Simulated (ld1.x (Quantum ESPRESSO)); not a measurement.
## PBEsol TM dataset for hafnium (Hf), scalar-relativistic all-electron reference.

* Element: hafnium (Hf)
* Generator: ld1.x (Quantum ESPRESSO) 7.5
* Type: norm-conserving Troullier–Martins (Kleinman–Bylander form)
* Functional: PBEsol
* Relativity: scalar-relativistic
* Frozen core: [Kr] 4d10
* Valence charge: 26
* Reference configuration: 4f14 5s2 5p6 5d2 6s2 6p0
* Partial waves: 5s (bound): rc 1.90 bohr; 5p (bound): rc 1.40 bohr; 4f (bound): rc 0.55 bohr; 5d (bound): rc 0.70 bohr
* Local potential: the d channel
* Core correction: none

Occupied shells without a wave of their own: 6s. They enter only through the test configuration that unscreens the potential.

Q: Does this generation succeed?

A: No. ld1.x (Quantum ESPRESSO) 7.5 stopped with "run_pseudo: Errors in PS-KS equation": the pseudo-atom solver did not find the valence states with the expected number of nodes, which is the usual sign of a ghost state. Before that it printed "Warning: n=4, l=3 expected 0 nodes, found *".

Timing: the calculation behind this lasted 0.84 s of wall time on one thread (processor not recorded).
